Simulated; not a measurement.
The numbers below are computed, except where a source is named.
All-electron atom: the rhodium ion Rh4+ in [Kr] 4d5. Code: a radial shooting solver on a logarithmic mesh with Libxc functionals. Model: Dirac Kohn-Sham, OLYP, spin-unpolarised, spherical densities, point nucleus; open shells fill j = l - 1/2 first.

Unscreened Slater integrals over Kohn-Sham orbitals (cm^-1). Large and small components are both included.

\begin{tabular}{lr}
integral & value \\ \hline
F0(4d5/2,4d5/2) & 151700 \\
F2(4d5/2,4d5/2) & 77181 \\
F4(4d5/2,4d5/2) & 50995 \\
F0(4d5/2,4d3/2) & 152330 \\
F2(4d5/2,4d3/2) & 77485 \\
G2(4d5/2,4d3/2) & 77448 \\
G4(4d5/2,4d3/2) & 51174 \\
F0(4d5/2,4p3/2) & 166360 \\
F2(4d5/2,4p3/2) & 83838 \\
G1(4d5/2,4p3/2) & 105850 \\
G3(4d5/2,4p3/2) & 65218 \\
F0(4d5/2,4p1/2) & 167970 \\
G3(4d5/2,4p1/2) & 64748 \\
F0(4d3/2,4d3/2) & 152960 \\
F2(4d3/2,4d3/2) & 77803 \\
F0(4d3/2,4p3/2) & 167200 \\
F2(4d3/2,4p3/2) & 84448 \\
G1(4d3/2,4p3/2) & 106800 \\
G3(4d3/2,4p3/2) & 65824 \\
F0(4d3/2,4p1/2) & 168840 \\
G1(4d3/2,4p1/2) & 106330 \\
F0(4p3/2,4p3/2) & 186390 \\
F2(4p3/2,4p3/2) & 98339 \\
F0(4p3/2,4p1/2) & 188740 \\
G2(4p3/2,4p1/2) & 99312 \\
F0(4p1/2,4p1/2) & 191200 \\
\end{tabular}

Timing: the run behind this took 0.12 s of wall time on one thread (processor not recorded).
